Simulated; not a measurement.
Reactions of C₂H₁₁NSi₂, SMILES `C[SiH2]N(C)[SiH3]`.

Isolated molecules relaxed with PBE0-D4/def2-TZVP; ΔE leaves out vibrations. CCSD(T)/CBS adds triple-zeta CCSD(T) − MP2 to the extrapolated MP2 energy (def2 sets, frozen cores). This one scheme is used for every species, atoms too. DFT in def2-TZVPP. Open shells (•) are unrestricted, without spin–orbit coupling. Spin–orbit coupling would lower the free atoms: a little for C, Si. One conformer a species, not always the lowest.

```csv
reaction,r2SCAN-D4 (kJ/mol),MP2/CBS(def2) (kJ/mol),PBE-D4 (kJ/mol),PBE0-D4 (kJ/mol)
`C[SiH2]N(C)[SiH3]` + `CS[SiH2]O` → `CO[SiH2]SC` + `C[SiH2]N[SiH3]`,10,16,13,12
`C[SiH2]N(C)[SiH3]` → 2 C• + 11 H• + N• + 2 Si•,5560,5586,5586,5546
`C[SiH2]N(C)[SiH3]` + `OB[SiH3]` → `C[SiH2]OB[SiH3]` + `CN[SiH3]`,-32,-28,-25,-27
`C[SiH2]N(C)[SiH3]` + `N[SiH](O)O` → `C[SiH2]N[SiH](O)O` + `CN[SiH3]`,-1,2,0,-1
`C[SiH2]N(C)[SiH3]` + `N=CF` → `C[SiH2]/N=C/F` + `CN[SiH3]`,0,4,1,2
`C[SiH2]N(C)[SiH3]` + H₂ → `CN([SiH3])[SiH3]` + CH₄,-20,-17,-20,-22
`C[SiH2]N(C)[SiH3]` + HCl → `CN([SiH3])[SiH2]Cl` + CH₄,-120,-122,-115,-116
`C[SiH2]N(C)[SiH3]` → `CN(C)[SiH3]` + `[SiH2]`,382,389,357,369
`C[SiH2]N(C)[SiH3]` + `CC=S` → `C[SiH2]CC=S` + `CN[SiH3]`,50,55,45,48
`C[SiH2]N(C)[SiH3]` + `C=CS` → `C=CS[SiH2]C` + `CN[SiH3]`,-4,-3,-9,-7
```

(1) Give the CCSD(T)/CBS values in the same order. (Estimate.)

Largest T1 diagnostic: 0.016, for `CC=S`.

Results:

(1) Computed: 12, 5577, -30, 1, 6, -22, -117, 365, 56, -1 kJ/mol.

Wall-clock times of runs on species here (2 to 16 atoms): PBE-D4/def2-TZVPP single point (22 runs), 0.1 to 14 s each on 2 to 4 threads, plus one NVIDIA H100 GPU for 3 of the runs; PBE0-D4/def2-TZVP vibrational analysis (21 runs), 0.15 s to 3.3 min each on 2 to 4 threads, plus one NVIDIA H100 GPU for 2 of the runs. They ran on various AMD EPYC, Arm Neoverse and Intel Xeon processors (where recorded). Some hosts and some GPUs were shared, and the program was a development build.
